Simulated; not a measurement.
Species: Bk65+. Configuration: [Ar] 3d10 4s2 4p2. Method: Dirac Kohn-Sham, relativistic LDA (MacDonald-Vosko exchange, VWN5 correlation), spin-unpolarised, spherical densities, finite nucleus; open shells fill j = l - 1/2 first; Fermi nuclear charge, rms radius 5.82 fm (estimated from 0.836 A^(1/3) + 0.57 fm); computed with a radial shooting solver on a logarithmic mesh with Libxc functionals.

Unscreened Slater integrals over Kohn-Sham orbitals (cm^-1). Large and small components are both included. Empty in this configuration: 4p3/2.

integral           value
F0(4p1/2,4p1/2)   758750
F0(4p1/2,4s1/2)   749130
G1(4p1/2,4s1/2)   489670
F0(4p1/2,3d5/2)   940970
G3(4p1/2,3d5/2)    98043
F0(4p1/2,3d3/2)   949840
G1(4p1/2,3d3/2)    96074
F0(4p1/2,4p3/2)   720770
G2(4p1/2,4p3/2)   343410
F0(4s1/2,4s1/2)   740780
F0(4s1/2,3d5/2)   919910
G2(4s1/2,3d5/2)    92717
F0(4s1/2,3d3/2)   927800
G2(4s1/2,3d3/2)    90515
F0(4s1/2,4p3/2)   713360
G1(4s1/2,4p3/2)   462370
F0(3d5/2,3d5/2)  1550700
F2(3d5/2,3d5/2)   799030
F4(3d5/2,3d5/2)   516230
F0(3d5/2,3d3/2)  1582500
F2(3d5/2,3d3/2)   808280
G2(3d5/2,3d3/2)   780730
G4(3d5/2,3d3/2)   503990
F0(3d5/2,4p3/2)   872910
F2(3d5/2,4p3/2)   259400
G1(3d5/2,4p3/2)    82407
G3(3d5/2,4p3/2)    84509
F0(3d3/2,3d3/2)  1617400
F2(3d3/2,3d3/2)   820990
F0(3d3/2,4p3/2)   880480
F2(3d3/2,4p3/2)   252840
G1(3d3/2,4p3/2)    82148
G3(3d3/2,4p3/2)    82224
F0(4p3/2,4p3/2)   690170
F2(4p3/2,4p3/2)   353440

Time and hardware: the run behind this took 0.07 s of wall time on one thread (processor not recorded).
